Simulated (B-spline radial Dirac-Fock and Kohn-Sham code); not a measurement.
## Binding energies of Mt⁹⁵⁺ at several levels of theory

System: Mt⁹⁵⁺, configuration [Ne] 3s2 3p2 (predicted ground configuration).

The density-functional columns are spherical, spin-unpolarised Dirac-Kohn-Sham results without Breit or QED terms: −ε is minus the orbital energy of the initial state and ΔSCF the difference of two total energies. The reference in the last column comes from ΔSCF Dirac-Fock with Breit, self-energy and vacuum polarisation, finite nucleus, configuration average. All numbers are from an atomic code on a B-spline grid, in eV; a selection of levels is shown. For the 1s level of heavy atoms much of the gap between ΔSCF and the reference is the Breit and QED part, -1343.3 eV here; for other levels the error of the functional can be larger.

```csv
level,LDA −ε,LDA ΔSCF,Dirac-Fock
K (1s),188151.7,189286.0,187907.5
L1 (2s),45631.0,45909.2,45837.1
L2 (2p1/2),44832.8,45192.0,44893.7
L3 (2p3/2),35342.3,35600.0,35510.3
M1 (3s),18207.0,18316.3,18259.0
"M2,3 (3p)",16156.8,16262.4,16220.6
```

Values without a named source are computed, but for edge energies of neutral atoms, which are taken from tables.
